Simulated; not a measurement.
Program: an electronic-structure code.

Input:

```yaml
crystal:
  periodic: [false, false, false]
  atoms:
    - { symbol: Ta, position_ang: [-0.275049, -0.226729, 0.03461] }
    - { symbol: "N", position_ang: [1.914269, 0.481329, 0.261316] }
    - { symbol: H, position_ang: [2.431377, -0.085819, 0.948772] }
    - { symbol: H, position_ang: [2.475807, 0.520981, -0.601195] }
    - { symbol: O, position_ang: [0.344761, -1.284921, 1.535247] }
    - { symbol: H, position_ang: [-0.219394, -1.820648, 2.1225] }
    - { symbol: O, position_ang: [0.122487, -0.458738, -1.819026] }
    - { symbol: H, position_ang: [0.349842, -1.117318, -2.493234] }
    - { symbol: O, position_ang: [-0.720856, 1.485844, 0.412129] }
    - { symbol: H, position_ang: [-0.093947, 2.420655, 0.810717] }
    - { symbol: F, position_ang: [-1.956388, -1.125254, 0.067802] }
    - { symbol: Br, position_ang: [1.160653, 3.485585, 1.325078] }
    - { symbol: H, position_ang: [1.889537, 1.474133, 0.643984] }
magnetization:
  spin_polarized: true
  initial_magnetization: 1
basis:
  gaussian: { orbitals: def2-SVP }
hamiltonian:
  xc: pbe
neb:
  order_check: false
  images: 7
  f_tol: 0.05
  max_iterations: 8
  final_atoms:
    - { symbol: Ta, position_ang: [0.00844771, 0.59856524, 0.18360475] }
    - { symbol: "N", position_ang: [2.2850556, -0.14507034, 0.23153936] }
    - { symbol: H, position_ang: [2.34182724, -1.16983683, 0.14168659] }
    - { symbol: H, position_ang: [2.84179598, 0.26938227, -0.52812922] }
    - { symbol: O, position_ang: [0.02707037, 0.13403374, 2.07244359] }
    - { symbol: H, position_ang: [-0.08876841, -0.73780799, 2.48683346] }
    - { symbol: O, position_ang: [0.19658581, 0.55348546, -1.73567254] }
    - { symbol: H, position_ang: [0.12948588, -0.15861913, -2.39343772] }
    - { symbol: O, position_ang: [-1.77831444, 1.28289982, 0.19252335] }
    - { symbol: H, position_ang: [-2.29304854, 1.50792266, 0.9879075] }
    - { symbol: F, position_ang: [-0.21564875, -1.32846492, -0.02308044] }
    - { symbol: Br, position_ang: [1.22749421, 2.81927267, 0.51874321] }
    - { symbol: H, position_ang: [2.74111633, 0.12333736, 1.11373813] }
  initial_path:
    images:
      - { positions_ang: [[-0.275049, -0.226729, 0.03461], [1.914269, 0.481329, 0.261316], [2.431377, -0.085819, 0.948772], [2.475807, 0.520981, -0.601195], [0.344761, -1.284921, 1.535247], [-0.219394, -1.820648, 2.1225], [0.122487, -0.458738, -1.819026], [0.349842, -1.117318, -2.493234], [-0.720856, 1.485844, 0.412129], [-0.093947, 2.420655, 0.810717], [-1.956388, -1.125254, 0.067802], [1.160653, 3.485585, 1.325078], [1.889537, 1.474133, 0.643984]] }
      - { positions_ang: [[-0.20491881, -0.16879788, 0.02157193], [2.06416508, 0.3550274, 0.21294448], [2.57644613, -0.19857863, 0.92419716], [2.62569765, 0.50996308, -0.62058605], [0.24279855, -0.95921289, 1.65174839], [-0.24949856, -1.58906696, 2.17562307], [0.11037334, -0.34603361, -1.87335378], [0.12319801, -1.01616798, -2.46756318], [-0.78648852, 1.55582354, 0.29349921], [-0.44236559, 2.28833503, 0.80894004], [-1.71191209, -1.2577303, 0.04076721], [1.09753702, 3.19167575, 1.39058754], [1.97806679, 1.38386344, 0.69032398]] }
      - { positions_ang: [[-0.13478861, -0.11086675, 0.00853385], [2.21406116, 0.22872579, 0.16457296], [2.72151526, -0.31133825, 0.89962232], [2.77558831, 0.49894517, -0.6399771], [0.1408361, -0.63350478, 1.76824978], [-0.27960312, -1.35748591, 2.22874615], [0.09825967, -0.23332922, -1.92768157], [-0.10344598, -0.91501797, -2.44189236], [-0.85212104, 1.62580309, 0.17486943], [-0.79078418, 2.15601505, 0.80716308], [-1.46743619, -1.3902066, 0.01373243], [1.03442105, 2.89776651, 1.45609707], [2.06659657, 1.29359388, 0.73666397]] }
      - { positions_ang: [[-0.06465842, -0.05293563, -0.00450422], [2.36395724, 0.10242419, 0.11620144], [2.86658439, -0.42409788, 0.87504748], [2.92547896, 0.48792725, -0.65936815], [0.03887366, -0.30779667, 1.88475117], [-0.30970768, -1.12590487, 2.28186922], [0.08614601, -0.12062484, -1.98200935], [-0.33008997, -0.81386795, -2.41622155], [-0.91775356, 1.69578263, 0.05623964], [-1.13920277, 2.02369508, 0.80538612], [-1.22296028, -1.5226829, -0.01330236], [0.97130507, 2.60385726, 1.52160661], [2.15512636, 1.20332433, 0.78300395]] }
      - { positions_ang: [[0.00547178, 0.0049955, -0.01754229], [2.51385331, -0.02387742, 0.06782992], [3.01165351, -0.53685751, 0.85047264], [3.07536962, 0.47690934, -0.6787592], [-0.06308879, 0.01791144, 2.00125255], [-0.33981224, -0.89432383, 2.33499229], [0.07403234, -0.00792045, -2.03633714], [-0.55673396, -0.71271793, -2.39055073], [-0.98338608, 1.76576218, -0.06239015], [-1.48762135, 1.8913751, 0.80360916], [-0.97848438, -1.65515921, -0.04033714], [0.90818909, 2.30994802, 1.58711614], [2.24365614, 1.11305477, 0.82934394]] }
      - { positions_ang: [[0.00621576, 0.15338793, 0.03274447], [2.45665389, -0.05417565, 0.10875728], [2.84419695, -0.69510234, 0.67327612], [3.01697621, 0.42502757, -0.6411017], [-0.040549, 0.04694201, 2.01905031], [-0.27705128, -0.85519487, 2.37295258], [0.10467071, 0.13243103, -1.96117099], [-0.385179, -0.57419323, -2.39127248], [-1.18211817, 1.64504659, 0.00133823], [-1.68897815, 1.79551199, 0.84968374], [-0.78777547, -1.57348564, -0.03602297], [0.98801537, 2.43727918, 1.32002291], [2.36802119, 0.86562541, 0.90044249]] }
      - { positions_ang: [[0.00695974, 0.30178037, 0.08303123], [2.39945446, -0.08447388, 0.14968464], [2.67674038, -0.85334717, 0.49607961], [2.9585828, 0.3731458, -0.60344421], [-0.01800921, 0.07597259, 2.03684807], [-0.21429032, -0.81606591, 2.41091287], [0.13530908, 0.27278251, -1.88600484], [-0.21362404, -0.43566853, -2.39199422], [-1.38085026, 1.524331, 0.0650666], [-1.89033495, 1.69964888, 0.89575833], [-0.59706656, -1.49181206, -0.03170879], [1.06784165, 2.56461034, 1.05292968], [2.49238624, 0.61819606, 0.97154103]] }
      - { positions_ang: [[0.00770372, 0.45017281, 0.13331799], [2.34225503, -0.11477211, 0.190612], [2.50928381, -1.011592, 0.3188831], [2.90018939, 0.32126404, -0.56578671], [0.00453058, 0.10500316, 2.05464583], [-0.15152937, -0.77693695, 2.44887317], [0.16594744, 0.41313399, -1.81083869], [-0.04206908, -0.29714383, -2.39271597], [-1.57958235, 1.40361541, 0.12879497], [-2.09169174, 1.60378577, 0.94183291], [-0.40635766, -1.41013849, -0.02739461], [1.14766793, 2.6919415, 0.78583644], [2.61675128, 0.37076671, 1.04263958]] }
      - { positions_ang: [[0.00844771, 0.59856524, 0.18360475], [2.2850556, -0.14507034, 0.23153936], [2.34182724, -1.16983683, 0.14168659], [2.84179598, 0.26938227, -0.52812922], [0.02707037, 0.13403374, 2.07244359], [-0.08876841, -0.73780799, 2.48683346], [0.19658581, 0.55348546, -1.73567254], [0.12948588, -0.15861913, -2.39343772], [-1.77831444, 1.28289982, 0.19252335], [-2.29304854, 1.50792266, 0.9879075], [-0.21564875, -1.32846492, -0.02308044], [1.22749421, 2.81927267, 0.51874321], [2.74111633, 0.12333736, 1.11373813]] }
```

Launched with:

```bash
$ dft run input.yaml --threads 4 --pin off --max-ram 5120MiB --backend cpu --events-out ev --progress --plain --runs-dir out
```

Task: What happens when this is run?

Result: The input was rejected before any iteration.

```
Error: a molecule whose nuclei and cores have a total charge of 94 cannot have a net charge of 0 together with 1 unpaired electrons
```

The PBE/def2-SVP path search behind this (13 atoms in its input) lasted 0.03 s of wall time on 4 threads of Arm Neoverse V2. The host was shared, and the program was a development build.
